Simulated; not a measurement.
Consider the ligand exchange at a B–C bond: `ClB[CH2][SnH3]` + ethylmethylamine → `CCN(C)BCl` + `[CH3][SnH3]`.

Computed with an electronic-structure code on PBE0-D4/def2-TZVP structures; ΔE is electronic, products minus reactants. CBS: MP2 limit from def2 TZ/QZ plus the TZ coupled-cluster correction, frozen cores. def2 core potentials past Kr. For Sn outer-core shells are correlated without core-valence functions, which leaves a few kJ/mol of doubt a bond. Each species was taken in one conformer, which may not be the lowest.

`ClB[CH2][SnH3]`:

```xyz
10

Cl   -1.914   -1.549    1.274
B    -1.248    0.051    0.956
C    -0.752    0.429   -0.430
Sn    1.349   -0.167   -0.436
H    -1.154    0.774    1.903
H    -0.717    1.502   -0.627
H    -1.185   -0.119   -1.268
H     1.440   -1.867   -0.488
H     2.137    0.429    0.953
H     2.042    0.517   -1.837
```

`CCNC`:

Z-matrix (Å, degrees):
```
C
C 1 1.514
H 1 1.092 2 110.6
H 1 1.092 2 111.0 3 120.6
H 1 1.094 2 111.0 3 -119.8
N 2 1.447 1 111.2 3 57.6
H 2 1.096 1 109.7 3 -61.5
H 2 1.106 1 109.7 3 -177.6
C 6 1.445 2 113.2 1 177.3
H 6 1.013 2 109.3 1 54.5
H 9 1.104 6 114.0 2 -54.9
H 9 1.094 6 109.5 2 65.4
H 9 1.092 6 109.9 2 -176.7
```

`CCN(C)BCl`:

Z-matrix (Å, degrees):
```
C
C 1 1.519
H 1 1.092 2 110.3
H 1 1.092 2 110.4 3 119.5
H 1 1.092 2 111.9 3 -119.8
N 2 1.454 1 113.1 3 178.6
H 2 1.096 1 110.2 3 57.5
H 2 1.090 1 109.7 3 -60.3
B 6 1.385 2 124.7 1 98.1
C 6 1.447 2 114.4 1 -80.6
Cl 9 1.773 6 121.5 2 0.3
H 9 1.192 6 120.9 2 -179.6
H 10 1.089 6 109.8 2 179.1
H 10 1.096 6 110.7 2 -60.9
H 10 1.094 6 111.4 2 59.2
```

`[CH3][SnH3]`:

Cartesian coordinates in Å:
```
C 0.527 -0.794 -0.645
Sn -0.453 0.682 0.554
H -0.199 -1.296 -1.284
H 1.008 -1.534 -0.005
H 1.283 -0.322 -1.272
H -1.215 1.840 -0.445
H -1.635 -0.055 1.545
H 0.684 1.478 1.552
```

| species | CCSD(T)/CBS(def2) energy (Eh) |
| --- | --- |
| `ClB[CH2][SnH3]` | -740.28486 |
| `CCNC` | -174.26710 |
| `CCN(C)BCl` | -658.93219 |
| `[CH3][SnH3]` | -255.66383 |

Question: Work out ΔE.

Answer: ΔE = (-658.93219) + (-255.66383) − (-740.28486) − (-174.26710) = -0.04406 Eh = -1.20 eV.

Largest T1 diagnostic among the species: 0.012.

The D4 term adds −0.04 eV with B3LYP and −0.02 eV with PBE0; it sums over pairs of atoms, weighted by their polarisabilities, and B3LYP, whose exchange is more repulsive, gets the larger term. In def2-TZVPP, CCSD(T) changes the Hartree–Fock value by −0.09 eV (the triples alone add −0.02 eV) and MP2 changes it by −0.10 eV.

B3LYP here is the variant with VWN-RPA as its local correlation; programs differ in this.

Wall times of runs on species here (8 to 15 atoms): PBE0-D4/def2-TZVPP single point (4 runs), 0.95 to 20 s each on 2 to 4 threads, plus one NVIDIA H100 GPU for one of the runs; PBE0-D4/def2-TZVP relaxation (4 runs), 4.8 to 63 s each on 2 to 4 threads, plus one NVIDIA H100 GPU for one of the runs; CCSD(T)/def2-TZVPP single point (4 runs), 12 s to 2.5 min each on 2 to 4 threads, plus one NVIDIA H100 GPU for one of the runs; PBE0-D4/def2-TZVP vibrational analysis (2 runs), 30 s to 2 min each on 2 to 4 threads. They ran on AMD EPYC 7R13 or Arm Neoverse V1 (where recorded). Some hosts and some GPUs were shared, and the program was a development build.
